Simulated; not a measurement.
Compare A (`C=NBC`) with its isomer B (`CB1CN1`).

Program: an electronic-structure code. Geometries: PBE0-D4/def2-TZVP. ΔE: electronic, gas phase. CBS: MP2 limit from def2 TZ/QZ plus the TZ coupled-cluster correction, frozen cores. DFT in def2-TZVPP. B3LYP here is the variant with VWN-RPA as its local correlation; programs differ in this. One conformer a species, not always the lowest.

A:

```xyz
10

C    -0.173   -0.139   -2.081
N    -0.374   -0.123   -0.858
B    -0.594   -0.105    0.483
C     0.554    0.194    1.517
H     0.115   -1.057   -2.604
H    -0.279    0.763   -2.692
H    -1.720   -0.332    0.837
H     0.289    1.063    2.128
H     1.525    0.380    1.055
H     0.657   -0.644    2.214
```

B:

```xyz
10

C    -0.485    0.397    1.473
B    -0.005   -0.052    0.071
C     0.335    0.198   -1.436
N     0.440   -1.066   -0.696
H     0.150    1.205    1.848
H    -1.496    0.811    1.410
H    -0.487   -0.411    2.206
H    -0.444    0.254   -2.198
H     1.272    0.663   -1.744
H     0.720   -1.999   -0.933
```

Which is lower in electronic energy at CCSD(T)/CBS, and by how much? (An estimate is asked.)

The program gave: A, by 46.3 kJ/mol.

Give E(B) − E(A) in kJ/mol with CCSD(T)/def2-SVP, MP2/def2-TZVPP, B2PLYP, HF/def2-TZVPP, B3LYP, PBE-D4, B3LYP-D4. (Estimate.)

Computed: CCSD(T)/def2-SVP 55.7, MP2/def2-TZVPP 38.8, B2PLYP 54.6, HF/def2-TZVPP 62.9, B3LYP 60.7, PBE-D4 47.5, B3LYP-D4 60.6. None reverses the order clearly.

Does the order hold for the free energy at 298.15 K (harmonic terms from PBE0-D4)? (Estimate.)

The calculation gave: Yes: G(B) − G(A) = +51.9 kJ/mol, for one conformer each.

Largest T1 diagnostic: 0.014.

In def2-TZVPP, CCSD(T) changes the Hartree–Fock value by −12.8 kJ/mol (the triples alone add +1.3 kJ/mol) and MP2 changes it by −24.1 kJ/mol. From PBE to PBE0 (25 % exact exchange), in def2-TZVPP and without D4, E(B) − E(A) moves by −10.4 kJ/mol.

Wall-clock times of runs on species here (10 atoms): PBE0-D4/def2-TZVPP single point (2 runs), 1.4 to 2.8 s each; PBE-D4/def2-TZVPP single point (2 runs), 1.4 to 2.8 s each; CCSD(T)/def2-SVP single point (2 runs), 1.8 to 3.4 s each; PBE0-D4/def2-TZVP relaxation (2 runs), 17 to 21 s each; CCSD(T)/def2-TZVPP single point (2 runs), 22 to 83 s each; PBE0-D4/def2-TZVP vibrational analysis (2 runs), 61 s to 2 min each. They ran on 2 threads of Arm Neoverse V1 or Intel Xeon 6975P-C. The hosts were shared, so the times are rough. The program was a development build.
